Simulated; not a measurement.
Dispersion coefficients C6 (hartree bohr^6) between ground-configuration atoms and ions, from the Casimir-Polder integral (3/pi) of alpha_A(iw) alpha_B(iw). Calculated with a radial shooting solver on a logarithmic mesh with Libxc functionals: scalar-relativistic Kohn-Sham, exchange-only LDA, spin-polarised, spherical densities, finite nucleus; open shells are filled with parallel spins first (spin-orbit coupling, left out, can overturn this in heavy ions); Fermi nuclear charge, rms radius of each element as measured or else 0.836 A^(1/3) + 0.57 fm. Response by self-consistent Sternheimer equations with the Hartree and adiabatic exchange-only LDA kernel, the relativistic mass of each level held fixed and spin-orbit coupling left out. For heavy and open-shell atoms this level of theory can miss by tens of per cent.

C6,Rf,Ac+,Be3+
Rf,1460,,
Ac+,1439,1434,
Be3+,0.6941,0.6817,0.001772

Static polarisabilities (bohr^3): Rf ([Rn] 5f14 6d2 7s2) 127.5, Ac+ ([Rn] 7s2) 100.4, Be3+ (1s1) 0.01902. The combination rule 2 Ca Cb / ((alpha_b/alpha_a) Ca + (alpha_a/alpha_b) Cb) gives 0.4278 for Be3+-Rf, against 0.6941 from the integral.

Run times: 3 timed runs behind this took 0.1 to 3.5 s of wall time each, on one thread (processor not recorded).
